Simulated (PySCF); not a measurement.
Computed IR spectrum (relative IR intensity) of a molecule C₄H₆BFO. Geometry optimised at B3LYP-D3(BJ)/def2-SVP. The values are those of a single conformer. Calculation: B3LYP-D3(BJ)/def2-SVP in PySCF 2.14.0. Frequencies are harmonic and unscaled.

ν (cm⁻¹): 167 (vw), 495 (vw), 787 (w), 831 (w), 904 (w), 964 (m), 997 (w), 1161 (m), 1166 (vs), 1222 (w), 1343 (w), 1381 (m), 1432 (w), 1436 (w), 1737 (vs), 3033 (w), 3085 (w), 3122 (vw) (against the strongest line: vs over 80 %, s over 45 %, m over 15 %, w over 4 %, vw less)

Task: Which molecule gave these data?
A) CB1CO/C1=C\F
B) C=CB1OC[C@H]1F
C) OB1CC=C[C@H]1F
D) C#CB(CF)OC

Result: A, CB1CO/C1=C\F
